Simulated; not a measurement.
Reactions of CH7GeN, SMILES `N[CH2][GeH3]`.

Calculated with an electronic-structure code (gas phase, PBE0-D4/def2-TZVP geometries, no zero-point term in ΔE). CBS: MP2 limit from def2 TZ/QZ plus the TZ coupled-cluster correction, frozen cores. This one scheme is used for every species. Elements past krypton have def2 core potentials. For Ge, Te outer-core shells are correlated without core-valence functions, which leaves a few kJ/mol of doubt a bond. Scalar relativity is left out up to krypton. Each species was taken in one conformer, which may not be the lowest.

Task: Order these by ΔE at CCSD(T)/CBS, lowest first. (Estimate.)
A. `N[CH2][GeH3]` + `BNC=C` → `B[N]([GeH3])C=C` + CH₃NH₂
B. `N[CH2][GeH3]` + `PS` → `NCSP` + GeH₄
C. `N[CH2][GeH3]` + `O[SiH](Cl)Cl` → `Cl[SiH](Cl)[O][GeH3]` + CH₃NH₂
D. `N[CH2][GeH3]` + `[GeH3][TeH]` → `[GeH3][Te][GeH3]` + CH₃NH₂
E. `N[CH2][GeH3]` + H–F → `NCF` + GeH₄
F. `N[CH2][GeH3]` + `N[SiH3]` → `[SiH3][NH][GeH3]` + CH₃NH₂

Result: D (-93.4 kJ/mol), C (-64.2 kJ/mol), F (-31.1 kJ/mol), A (-22.8 kJ/mol), B (+4.2 kJ/mol), E (+23.3 kJ/mol).

Largest T1 diagnostic: 0.013, for `BNC=C`.

Wall-clock times of runs on species here: PBE0-D4/def2-TZVP vibrational analysis (13 runs), 1.2 s to 3.3 min each. They ran on 2 to 4 threads of various AMD EPYC, Arm Neoverse and Intel Xeon processors (where recorded). Some shared hosts; development build.
